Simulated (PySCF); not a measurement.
## ²⁹Si chemical shifts

Fast rotation and ring inversion assumed for equivalent nuclei, gas phase, one computed conformer, non-relativistic. GFN2-xTB geometry; shielding tensors at PBE0/pcSseg-1 (GIAO); PySCF 2.14.

Shieldings were converted by a linear fit to measured shifts: ²⁹Si (scatter 8.9 ppm rms, 25.8 ppm with the 6 outliers that the fit left out vs TMS, solution or neat liquid). A few per cent of atoms miss by over 2 rms, more outside the fitted compound classes.

**Question.** Give the ²⁹Si shifts of `C#C[Si@@H](OC1CC1)[SiH2]C`, `CC#C/C=C\C[SiH2]O[SiH3]`, `C=CCO[Si@H](Cl)CCl`, `C/C([SiH3])=P/C1CCC1`, `C=CO[SiH](CCl)CCl`, `[SiH3][C@]1(C2CC2)C=CO[SiH2]1`.

**Answer.** 
```json
{"compound": "[CH:1]#[C:2][Si@@H:3]([O:4][CH:5]1[CH2:6][CH2:7]1)[SiH2:8][CH3:9]", "environment": "Si3: silicon bonded to C, O, Si, H", "δ (ppm)": "-36.3"}
{"compound": "[CH:1]#[C:2][Si@@H:3]([O:4][CH:5]1[CH2:6][CH2:7]1)[SiH2:8][CH3:9]", "environment": "Si8: silicon bonded to C, Si, 2 H", "δ (ppm)": "-73.8"}
{"compound": "[CH3:1][C:2]#[C:3]/[CH:4]=[CH:5]\\[CH2:6][SiH2:7][O:8][SiH3:9]", "environment": "Si7: silicon bonded to C, O, 2 H", "δ (ppm)": "-32.2"}
{"compound": "[CH3:1][C:2]#[C:3]/[CH:4]=[CH:5]\\[CH2:6][SiH2:7][O:8][SiH3:9]", "environment": "Si9: silicon bonded to O, 3 H", "δ (ppm)": "-43.8"}
{"compound": "C=CCO[Si@H](Cl)CCl", "environment": "silicon bonded to C, Cl, O, H", "δ (ppm)": "-24.3"}
{"compound": "C/C([SiH3])=P/C1CCC1", "environment": "silicon bonded to C, 3 H", "δ (ppm)": "-73.7"}
{"compound": "C=CO[SiH](CCl)CCl", "environment": "silicon bonded to 2 C, O, H", "δ (ppm)": "-23.7"}
{"compound": "[SiH3:1][C@:2]1([CH:3]2[CH2:4][CH2:5]2)[CH:6]=[CH:7][O:8][SiH2:9]1", "environment": "Si9: silicon bonded to C, O, 2 H, in a 5-membered ring", "δ (ppm)": "-8.7"}
{"compound": "[SiH3:1][C@:2]1([CH:3]2[CH2:4][CH2:5]2)[CH:6]=[CH:7][O:8][SiH2:9]1", "environment": "Si1: silicon bonded to C, 3 H", "δ (ppm)": "-56.7"}
```

Time and hardware: 6 timed runs behind this (PBE0/pcSseg-1 NMR shielding; inputs of 16 to 21 atoms) took 33 s to 3.4 min of wall time each (median 78 s), on one thread of various Arm Neoverse and Intel Xeon processors (where recorded). Some hosts were shared with other jobs, which can slow a run.
